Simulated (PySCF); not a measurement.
Simulated characterisation data

One averaged value for each set of equivalent atoms, one computed conformer, non-relativistic, no solvent. Shielding tensors at PBE0/pcSseg-1 (GIAO); GFN2-xTB structure; PySCF.

Shifts are taken against calculated references (same method and geometry level): TMS for ¹H and ¹³C. Splittings of carbon signals by F and P are missing where no couplings were computed. Where no couplings were computed, multiplicities follow the n + 1 count of equivalent neighbours, and m marks all less simple cases (inequivalent or close neighbours, rings, F or P nearby). Shifts are as computed. Against solution values, carbons near 30 ppm lie about +3 ppm off and those near 130 ppm about +5 ppm. Of 1211 compounds with measured shifts, 218 miss one by over three times the rms of a fit or turn the order of signals round; such compounds aren't used in these exercises.

**1.** `CC[Si@H]1CC[P@H](=O)CC1`, C₆H₁₅OPSi. ¹H NMR (600 MHz, computed): δ 6.97 (m, 1H), 4.05 (m, 1H), 2.36 (m, 2H), 1.83 (m, 2H), 1.17 (m, 2H), 1.02 (t, 3H), 0.65 (m, 2H), 0.52 (m, 2H). ¹³C{¹H} NMR (computed): δ 29.4, 10.6, 8.9, 6.6.

**2.** SMILES F[C@H]1C=C(O[SiH3])COC1, C₅H₉FO₂Si. ¹H NMR (600 MHz, computed): δ 5.69 (m, 1H), 5.50 (m, 1H), 5.02 (s, 3H), 4.30 (m, 1H), 4.21 (m, 1H), 4.16 (m, 1H), 3.40 (m, 1H). ¹³C{¹H} NMR (computed): δ 157.4 (C), 112.8 (CH), 87.0 (CH), 70.7 (CH2), 66.8 (CH2).

**3.** `C1OCCP([SiH](C)C)C1`, C₆H₁₅OPSi. ¹H NMR (600 MHz, computed): δ 4.54 (m, 1H), 4.00 (m, 4H), 1.53 (m, 4H), 0.15 (m, 6H). ¹³C{¹H} NMR (computed): δ 72.2, 23.5, -4.6.

Run times: 3 timed runs behind this (PBE0/pcSseg-1 NMR shielding; inputs of 18 to 24 atoms) took 40 to 59 s of wall time each, on one thread of Arm Neoverse V2 or Intel Xeon 6975P-C. The hosts were shared, so the times are rough.
